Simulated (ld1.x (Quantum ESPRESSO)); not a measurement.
# What one change does to a pseudopotential (Np (Z = 93), TM)

neptunium (Np), norm-conserving Troullier–Martins (Kleinman–Bylander form), made with ld1.x (Quantum ESPRESSO) 7.5 (PW91, scalar-relativistic). Core [Xe] 4f14 5d10, reference 5f4 6s2 6p6 6d1 7s0 7p0 (charge +2). Waves: 6p (bound): rc 2.70 bohr; 6d (bound): rc 2.25 bohr; 5f (bound): rc 1.60 bohr; 6s (bound): rc 1.60 bohr. Local part: the s channel. Core correction: a·sin(br)/r model core inside 0.95 bohr.

Change: wave 6p (bound): rc 2.70 bohr becomes 6p (bound): rc 1.62 bohr.

Cutoffs: the cutoffs (Ry, on a coarse ladder) from which the occupation-weighted sum of valence levels, in a spherical-Bessel basis at the reference potential, stays within 10 and 1 mRy of its value at 400 Ry; they do not see the model core or the augmentation charge, which bear on the density cutoff. Errors are all-electron minus pseudo energies relative to the spin-unpolarised reference configuration.

Problem. How do hardness, ghosts and transferability respond?

Solution. The potential gets neither clearly harder nor softer (100 Ry and 120 Ry → 100 Ry and 120 Ry); the f channel sets the loose cutoff, while the largest relative change is in p, which becomes harder; the number of tests that count goes from 7 to 5; of the 5 tests that both files solve, the error grows in 1 and shrinks in 1 by more than 15 % and 0.3 meV (median size 115.3 → 100.0 meV); neither file shows a bound ghost at the reference potential, the only one tested.

```tsv
quantity	base	changed
cutoff, loose	100 Ry	100 Ry
cutoff, tight	120 Ry	120 Ry
loose cutoff by channel (10 mRy a level)	p 10 Ry, d 8 Ry, f 90 Ry, s 50 Ry	p 25 Ry, d 8 Ry, f 90 Ry, s 50 Ry
bound ghosts	none	none
tests counted (converged, no solver errors)	7 of 7	5 of 7
error for 5f4 6s2 6p6 6d1 7s2 7p0, meV [ΔE -19.15 eV]	+179	+178
error for 5f4 6s2 6p6 6d1 7s1 7p0, meV [ΔE -12.29 eV]	+115	+115
error for 5f4 6s2 6p6 6d0 7s0 7p0, meV [ΔE 18.42 eV]	-14	-13
error for 5f3 6s2 6p6 6d2 7s1 7p0, meV [ΔE -8.58 eV]	+145	+100
error for 5f5 6s2 6p6 6d1 7s0 7p0, meV [ΔE -11.81 eV]	-39	-79
```

Changed file: Tests not counted: 5f4 6s2 6p6 6d0 7s2 7p1 (pseudo-atom not self-consistent, printed error +104 eV); 5f4 6s2 6p6 6d1 7s0 7p2 (solver errors, printed error -7.6 eV). These tests converged, but a pseudo level misses the all-electron one widely, so the file describes the atom poorly there or has found another state: 5f4 6s2 6p6 6d0 7s0 7p0: empty 7p by 11.4 eV.

Of two timed runs behind this, the shorter needed 5.4 s of wall time and the longer 5.6 s, on one thread (processor not recorded).
